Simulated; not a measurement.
Input:

Input:
```yaml
crystal:
  periodic: [false, false, false]
  atoms:
    - {symbol: Na, position_ang: [-0.63922233, -0.48601573, -0.51518672]}
    - {symbol: O, position_ang: [0.71161054, 0.53681843, 0.57326082]}
    - {symbol: H, position_ang: [1.33856133, 1.05162562, 1.08096734]}
basis:
  gaussian:
    orbitals: def2-TZVPD
hamiltonian:
  xc: {name: BHLYP}
total_charge: -1
magnetization: {spin_polarized: true, initial_magnetization: 1}
output: {forces: true}
```

What final total energy does it print?

-238.12821 Eh (BHLYP/def2-TZVPD). The basis has 84 functions.
